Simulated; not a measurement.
Group exchange: Si(OH)2 + C2H9NSi2 → Si2H4O2 + C2H7NSi

Species: Si(OH)2, singlet; C2H9NSi2 `C=C[SiH2]N[SiH3]`, singlet; Si2H4O2 `O[Si]O[SiH3]`, singlet; C2H7NSi `C=C[SiH2]N`, singlet. The partners trade H for SiH3: O–H and N–SiH3 bonds give way to O–SiH3 and N–H.

Shapes, held fixed at every level: PBE0-D4/def2-TZVP. Flexible molecules stand in one conformer, not always the lowest. Programs: an electronic-structure code. The zero-point and thermal change to 298 K, harmonic and unscaled (PBE0-D4/def2-TZVP), is +0.3 kJ/mol.

(1) Estimate ΔH(298 K) of this reaction.

Answers

(1) The highest level, CCSD(T)/CBS estimate, gives ΔH(298 K) = -38.7 kJ/mol; the levels span -48.1 to -34.4. The column of differences is taken from that level and isn't an error. No measured value is set beside it here. The CBS estimate extrapolates MP2 from def2-TZVPP and def2-QZVPP and adds CCSD(T) − MP2 in the triple-zeta set, cores frozen.

```
               level                   kind  ΔH(298 K) (kJ/mol)  less CCSD(T)/CBS estimate
         HF/def2-SVP           Hartree–Fock               -48.1                       -9.4
    SPW92/def2-TZVPP                    LDA               -34.4                       +4.3
r2SCAN-D4/def2-TZVPP               meta-GGA               -40.4                       -1.7
        MP2/def2-SVP    perturbation theory               -38.0                       +0.7
      MP2/def2-TZVPP    perturbation theory               -39.0                       -0.3
    CCSD(T)/def2-SVP  coupled cluster or CI               -38.2                       +0.5
       CCSD/def2-SVP  coupled cluster or CI               -39.6                       -0.9
CCSD(T)/CBS estimate  coupled cluster or CI               -38.7                        0.0
```

Timing: 20 of the runs behind this (inputs of 5 to 14 atoms) needed 0.35 s to 11 min of wall time each (median 5.1 s), on 2 to 4 threads of AMD EPYC 7R13 or Arm Neoverse V2 (where recorded), plus one NVIDIA H100 GPU for one of the runs. Among them: CCSD(T)/def2-SVP single point (4 runs), 0.4 to 8 s each on 2 to 4 threads; PBE0-D4/def2-TZVP vibrational analysis (4 runs), 16 s to 5.3 min each on 2 to 4 threads. Each time covers all that its run computed. Some hosts and some GPUs were shared with other jobs. The program was a development build.
